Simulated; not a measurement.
Task: Species: Ra. Configuration: [Rn] 7s2 (the NIST ground configuration). All-electron calculation, Dirac Kohn-Sham, PBE, spin-unpolarised, spherical densities, finite nucleus; Fermi nuclear charge, rms radius 5.7211 fm. Program: a radial shooting solver on a logarithmic mesh with Libxc functionals. Some entries of the table are withheld. Estimate them.

orbital,occ.,eigenvalue (eV),r(max) (bohr),<1/r> (bohr^-1)
1s1/2,2,-103900.0,0.008784,113.4
2s1/2,2,-19076.39,0.05190,28.42
2p1/2,2,(1),(2),28.39
2p3/2,4,(3),(4),21.65
3s1/2,2,-4731.049,0.1462,10.38
3p1/2,2,(5),0.1357,10.30
3p3/2,4,(6),0.1525,8.523
3d3/2,4,-3194.686,0.1177,8.426
3d5/2,6,-3049.520,0.1223,8.052
4s1/2,2,-1160.313,0.3265,4.438
4p1/2,2,-1018.228,0.3229,4.331
4p3/2,4,-840.0574,0.3561,3.719
4d3/2,4,(7),0.3450,3.533
4d5/2,6,(8),0.3548,3.402
4f5/2,6,-275.8181,0.3059,3.112
4f7/2,8,-267.5880,0.3103,3.062
5s1/2,2,-241.0266,0.6901,1.926
5p1/2,2,-188.1239,0.7143,1.812
5p3/2,4,-149.0629,0.7868,1.589
5d3/2,4,-72.1054,0.8679,1.352
5d5/2,6,-66.5590,0.8930,1.303
6s1/2,2,-34.6932,1.522,0.7839
6p1/2,2,-20.7210,1.689,0.6797
6p3/2,4,-15.1008,1.897,0.5892
7s1/2,2,-3.2790,4.096,0.2631

Result: 
(1) 2p1/2 eigenvalue (eV): -18381.53
(2) 2p1/2 r(max) (bohr): 0.03743
(3) 2p3/2 eigenvalue (eV): -15306.58
(4) 2p3/2 r(max) (bohr): 0.04586
(5) 3p1/2 eigenvalue (eV): -4412.492
(6) 3p3/2 eigenvalue (eV): -3712.572
(7) 4d3/2 eigenvalue (eV): -610.0110
(8) 4d5/2 eigenvalue (eV): -576.9083

The calculation behind this took 0.24 s on one thread (processor not recorded).
